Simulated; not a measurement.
`[SiH3][SiH2]S` + `O[SiH](F)[SiH3]` → `F[SiH]([SiH3])O[SiH3]` + `[SiH3]S` at 400 K and 1 bar (cleavage of the Si–Si bond).

Isolated molecules relaxed with PBE0-D4/def2-TZVP; ΔE leaves out vibrations. CCSD(T)/CBS is the MP2 limit (def2-TZVPP, def2-QZVPP) plus CCSD(T) − MP2 in def2-TZVPP, frozen cores. Each species was taken in one conformer, which may not be the lowest.

```json
{"species": "`[SiH3][SiH2]S`", "CCSD(T)/CBS energy (Eh)": "-979.55409", "H − E (kJ/mol)": "165.5", "S (J/(mol·K))": "371.1"}
{"species": "`O[SiH](F)[SiH3]`", "CCSD(T)/CBS energy (Eh)": "-756.23815", "H − E (kJ/mol)": "165.5", "S (J/(mol·K))": "373.8"}
{"species": "`F[SiH]([SiH3])O[SiH3]`", "CCSD(T)/CBS energy (Eh)": "-1046.55730", "H − E (kJ/mol)": "217.5", "S (J/(mol·K))": "455.1"}
{"species": "`[SiH3]S`", "CCSD(T)/CBS energy (Eh)": "-689.27336", "H − E (kJ/mol)": "109.7", "S (J/(mol·K))": "293.0"}
```

H − E and S are ideal-gas, rigid-rotor, harmonic terms from PBE0-D4/def2-TZVP, for one conformer and one mirror image of each species. 1 Eh = 2625.50 kJ/mol, R = 8.31446 J/(mol·K).

Q: By hand: ΔE, ΔH, ΔS and ΔG.

A: ΔE = (-1046.55730) + (-689.27336) − (-979.55409) − (-756.23815) = -0.03842 Eh = -100.9 kJ/mol. Δ(H − E) = 217.5 + 109.7 − 165.5 − 165.5 = -3.8, so ΔH = -104.7 kJ/mol. ΔS = 455.1 + 293.0 − 371.1 − 373.8 = 3.2 J/(mol·K). ΔG = -104.7 − 400 × (3.2)/1000 = -106.0 kJ/mol.

Q: By hand: the equilibrium constant, and the temperature at which ΔG would vanish if ΔH and ΔS stayed fixed.

A: log₁₀ K = −ΔG/(RT ln 10) = 13.8. ΔH and −TΔS have one sign here, so there is no such temperature. One of them is within its doubt of zero, so this could turn.

The number of gas molecules stays the same, so ΔS is small and ΔH decides. A doubt of 5 kJ/mol in ΔE shifts log₁₀ K by 0.7 here. Other conformers and mirror images would add mixing entropy, several J/(mol·K) or more a flexible species. Modes under 60 cm⁻¹, often nearly free rotors, make the harmonic entropy too high. These are equilibria of isolated gas molecules and say nothing of rates. Largest T1 diagnostic: 0.013 (customary marks: 0.02 for closed shells, 0.045 for open ones).

Wall-clock times of runs on species here (6 to 12 atoms): PBE0-D4/def2-TZVPP single point (4 runs), 2.4 to 4.4 s each; MP2/def2-QZVPP single point (4 runs), 5.5 to 41 s each; PBE0-D4/def2-TZVP relaxation (4 runs), 7.5 s to 7.6 min each; CCSD(T)/def2-TZVPP single point (4 runs), 8 s to 4.6 min each; PBE0-D4/def2-TZVP vibrational analysis (4 runs), 28 s to 5 min each. They ran on 2 to 4 threads of Arm Neoverse V1 (where recorded). Some hosts were shared with other jobs. The program was a development build.
